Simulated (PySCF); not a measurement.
Species: CoCp(PH3)2, C₅H₁₁CoP₂ (singlet state).
Cartesian coordinates in Å at the PBE0-D3(BJ)/def2-SVP level; atoms count from 1:
```
atom  x, y, z in Å
Co1   -0.0016    0.0098   -0.1291
C2    -1.1648    0.2972    1.5208
C3    -0.0797    1.2164    1.5818
C4     1.1084    0.4414    1.5328
C5     0.7568   -0.9571    1.5411
C6    -0.6479   -1.0464    1.5416
H7    -2.2221    0.5638    1.5265
H8    -0.1483    2.3015    1.6279
H9     2.1253    0.8344    1.5467
H10    1.4599   -1.7888    1.5437
H11   -1.2409   -1.9596    1.5447
P12    1.5391    0.0243   -1.5395
H13    2.6981   -0.7933   -1.3553
H14    2.2863    1.2080   -1.8528
H15    1.3065   -0.3398   -2.9001
P16   -1.5405    0.0021   -1.5402
H17   -1.3031   -0.3502   -2.9033
H18   -2.3133    1.1713   -1.8443
H19   -2.6809   -0.8415   -1.3584
```

Probes without a nucleus sit at each ring's centroid and 1 Å off its mean plane on both sides; NICS is minus the shielding there, NICSzz its component along the normal. Level: GIAO B3LYP/pcSseg-1 (pcSseg-2 on Co) (PySCF, non-relativistic, gas phase) on the PBE0-D3(BJ)/def2-SVP geometry, one conformer.

Ring bond lengths (Å): C2–C3 1.423, C3–C4 1.419, C4–C5 1.442, C5–C6 1.408, C6–C2 1.440.

Q: Give the NICS values of each ring in ppm.

A: 
```tsv
ring	type	NICS(0)	NICS(1), two faces	NICS(1)zz, two faces	rms pucker (Å)	centre to ring atoms, mean (Å)
C2–C3–C4–C5–C6	5-membered carbocycle	-25.4	-12.6 / -17.8	-27.4 / 292.5	0.02	1.21
```

Q: What do they say, and how far can they be read as aromaticity?

A: 
- C2–C3–C4–C5–C6: mean NICS(1)zz 132.6 ppm, deshielded. C2, C3, C4, C5, C6 have four or more neighbours, so the value isn't read as a sign of a π ring current. Co1, outside the ring, lies only 0.67 Å from a NICS(1) probe, which then mostly feels that atom. The two faces differ by 319.9 ppm, so no symmetry operation interchanges them. NICS(0) lies 10 ppm below the mean NICS(1).

Q: How do the values depend on the level or the medium?

A: 
```tsv
level	NICS(0), C2–C3–C4–C5–C6	mean NICS(1)zz, C2–C3–C4–C5–C6
B3LYP/pcSseg-1 (pcSseg-2 on Co), gas	-25.4	132.6
PBE/pcSseg-1 (pcSseg-2 on Co), gas	-24.1	65.8
PBE0/pcSseg-1 (pcSseg-2 on Co), gas	-26.2	148.5
```

The geometry is the same throughout.

Hardware: an AMD EPYC 7B13 with 2 threads, shared host. Cost: 46 s wall, 2.0 min CPU, 2.2 GiB resident at most. This is the whole shielding run at B3LYP/pcSseg-1 (pcSseg-2 on Co), SCF included.
